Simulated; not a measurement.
Values are calculated unless marked as measured or tabulated.
Exchange energies: the exact (Fock) value of the Kohn-Sham orbitals and density-functional approximations, as 100 (|E| - |E exact|)/|E exact|, negative where the magnitude is too small. Species: Al+ [Ne] 3s2; He+ 1s1; Si3+ [Ne] 3s1; Cl2+ [Ne] 3s2 3p3; Rh4+ [Kr] 4d5. Level of theory: non-relativistic Kohn-Sham, PBE, spin-polarised, spherical densities, point nucleus (a radial shooting solver on a logarithmic mesh with Libxc functionals). Every spin shell is full or empty, so the densities are truly spherical. Functionals are evaluated on that one density, not self-consistently.

| functional | Al+ | He+ | Si3+ | Cl2+ | Rh4+ |
|---|---|---|---|---|---|
| exact (hartree) | -17.8561 | -0.618988 | -19.4788 | -26.8943 | -132.618 |
| LDA | -8.42 | -14.13 | -8.44 | -7.88 | -5.15 |
| PBE | -0.42 | -1.88 | -0.57 | -0.56 | -0.48 |
| PBEsol | -3.58 | -6.17 | -3.66 | -3.47 | -2.41 |
| B86b | +0.23 | -0.92 | +0.09 | +0.06 | -0.04 |
| EV93 | +1.75 | +3.99 | +1.53 | +1.16 | -0.24 |
| TPSS | +0.38 | +0.11 | +0.28 | +0.19 | -0.28 |
| revTPSS | -0.26 | +0.09 | -0.36 | -0.50 | -0.93 |
| SCAN | +0.31 | +0.11 | +0.30 | +0.27 | +0.18 |
| Tao-Mo | +0.09 | +0.15 | -0.05 | -0.17 | -0.81 |

Timing: 5 timed runs behind this took 0.07 to 0.2 s of wall time each (median 0.13 s), on one thread (processor not recorded).
